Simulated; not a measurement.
`O[CH2][Zn][F]` + CH₃SH → `C[S][Zn][F]` + CH₃OH at 600 K and 1 bar (ligand exchange at a Zn–C bond).

Computed with an electronic-structure code on PBE0-D4/def2-TZVP structures; ΔE is electronic, products minus reactants. CCSD(T)/CBS adds triple-zeta CCSD(T) − MP2 to the extrapolated MP2 energy (def2 sets, frozen cores). This one scheme is used for every species. Scalar relativity is left out up to krypton. One conformer a species, not always the lowest.

```json
{"species": "`O[CH2][Zn][F]`", "CCSD(T)/CBS energy (Eh)": "-1993.21324", "H − E (kJ/mol)": "159.7", "S (J/(mol·K))": "384.7"}
{"species": "CH₃SH", "CCSD(T)/CBS energy (Eh)": "-438.22835", "H − E (kJ/mol)": "152.3", "S (J/(mol·K))": "296.8"}
{"species": "`C[S][Zn][F]`", "CCSD(T)/CBS energy (Eh)": "-2315.86770", "H − E (kJ/mol)": "155.5", "S (J/(mol·K))": "404.0"}
{"species": "CH₃OH", "CCSD(T)/CBS energy (Eh)": "-115.61712", "H − E (kJ/mol)": "163.6", "S (J/(mol·K))": "277.3"}
```

H − E and S are ideal-gas, rigid-rotor, harmonic terms from PBE0-D4/def2-TZVP, for one conformer and one mirror image of each species. 1 Eh = 2625.50 kJ/mol, R = 8.31446 J/(mol·K).

Task: By hand: ΔE, ΔH, ΔS and ΔG.

Result: ΔE = (-2315.86770) + (-115.61712) − (-1993.21324) − (-438.22835) = -0.04323 Eh = -113.5 kJ/mol. Δ(H − E) = 155.5 + 163.6 − 159.7 − 152.3 = 7.1, so ΔH = -106.4 kJ/mol. ΔS = 404.0 + 277.3 − 384.7 − 296.8 = -0.2 J/(mol·K). ΔG = -106.4 − 600 × (-0.2)/1000 = -106.3 kJ/mol.

Task: By hand: the equilibrium constant, and the temperature at which ΔG would vanish if ΔH and ΔS stayed fixed.

Result: log₁₀ K = −ΔG/(RT ln 10) = 9.3. ΔG = 0 at ΔH/ΔS = 532000 K, far beyond where these terms or the molecules hold.

The number of gas molecules stays the same, so ΔS is small and ΔH decides. A doubt of 5 kJ/mol in ΔE shifts log₁₀ K by 0.4 here. Other conformers and mirror images would add mixing entropy, several J/(mol·K) or more a flexible species. These are equilibria of isolated gas molecules and say nothing of rates. Largest T1 diagnostic: 0.016 (customary marks: 0.02 for closed shells, 0.045 for open ones).

Wall-clock times of runs on species here (6 to 7 atoms): PBE0-D4/def2-TZVP relaxation (4 runs), 2.7 to 31 s each; PBE0-D4/def2-TZVP vibrational analysis (4 runs), 7.5 to 71 s each. They ran on 2 to 4 threads of Arm Neoverse V2 or Intel Xeon 6975P-C (where recorded). Some hosts were shared with other jobs. The program was a development build.
